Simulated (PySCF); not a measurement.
Radial density of Rn⁺ (radon, charge +1)

M06-2X, [Xe] 4f14 5d10 6s2 6p5, 2P determinant. All numbers are calculated (PySCF 2.14, scalar relativity through the core potential, in cc-pVTZ-PP with ECP60MDF (5s4p3d1f, 39 functions)). This is the valence pseudo-density: the core potential removes the inner electrons and smooths the orbitals near the nucleus.

| r (bohr) | 4πr²ρ (e/bohr) | 4πr²(ρα − ρβ) |
| --- | --- | --- |
| 0.00274 | 1.478e-05 | 0.0000 |
| 0.00461 | 4.044e-05 | 0.0000 |
| 0.00776 | 0.0001044 | 0.0000 |
| 0.0131 | 0.0002351 | 0.0000 |
| 0.0220 | 0.0004187 | 0.0000 |
| 0.0369 | 0.0006097 | 0.0000 |
| 0.0621 | 0.0007259 | 0.0000 |
| 0.104 | 0.001974 | 0.0000 |
| 0.176 | 0.01743 | 0.0002 |
| 0.296 | 0.3283 | 0.0031 |
| 0.497 | 7.483 | 0.0653 |
| 0.836 | 25.22 | 0.0409 |
| 1.41 | 9.664 | 0.2897 |
| 2.37 | 3.490 | 0.5260 |
| 3.98 | 0.3489 | 0.0505 |
| 6.69 | 0.007087 | 0.0012 |

Energies and moments cover only the electrons outside the core potential. Spin-orbit coupling, absent here, splits the open shell strongly.

Cost: the PySCF run behind this needed 1.6 s (wall time) on one thread of Arm Neoverse V1. The host was shared with other jobs, which can slow a run. Work shared with other runs, such as the integrals, isn't counted.
